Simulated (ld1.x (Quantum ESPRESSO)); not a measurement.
Plane-wave convergence, TM potential for protactinium

Pa, norm-conserving Troullier–Martins (Kleinman–Bylander form), made with ld1.x (Quantum ESPRESSO) 7.5 (LDA (PZ), scalar-relativistic). Core [Xe] 4f14 5d10, reference 5f2 6s2 6p6 6d1 7s0 7p0 (charge +2). Waves: 6s (bound): rc 1.70 bohr; 6d (bound): rc 2.80 bohr; 5f (bound): rc 2.00 bohr; 6p (bound): rc 2.30 bohr. Local part: the p channel. Core correction: a·sin(br)/r model core inside 1.05 bohr.

The pseudo-atom Hamiltonian at the reference potential is diagonalised in spherical Bessel functions j_l(qr) that vanish at 20 bohr, with q² up to the cutoff. All-electron valence levels (Ry): 6s -4.3260, 7s -1.0936, 6d -1.0451, 5f -1.1259, 6p -2.6018, 7p -0.7380.

Q: How do the lowest levels (Ry) of each channel move with the cutoff, and are there ghosts?

A:

| cutoff (Ry) | s #1 | s #2 | d #1 | f #1 | p #1 | p #2 | p #3 | Σ f·Δε (mRy) |
| --- | --- | --- | --- | --- | --- | --- | --- | --- |
| 8 | -3.9899 | -1.1093 | -1.0423 | -0.3880 | -2.5696 | -0.7409 | -0.3364 | 2343.5 |
| 18 | -4.2859 | -1.1386 | -1.0451 | -0.4384 | -2.5970 | -0.7454 | -0.3380 | 1483.4 |
| 30 | -4.2962 | -1.1407 | -1.0451 | -0.6017 | -2.6008 | -0.7466 | -0.3384 | 1113.7 |
| 50 | -4.3242 | -1.1435 | -1.0451 | -1.0592 | -2.6017 | -0.7468 | -0.3385 | 137.1 |
| 70 | -4.3249 | -1.1436 | -1.0451 | -1.1234 | -2.6017 | -0.7468 | -0.3385 | 7.1 |
| 110 | -4.3260 | -1.1436 | -1.0451 | -1.1258 | -2.6017 | -0.7468 | -0.3385 | 0.3 |
| 400 | -4.3260 | -1.1436 | -1.0451 | -1.1258 | -2.6017 | -0.7468 | -0.3385 | 0.0 |

Result: no extra level below or beside the all-electron valence levels (s, d, f, p tested); 10 mRy is reached at 70 Ry and 1 mRy at 90 Ry.

Its largest configuration-test error is +1579 meV.

Timing: the calculation behind this took 2.6 s (wall time) on one thread (processor not recorded).
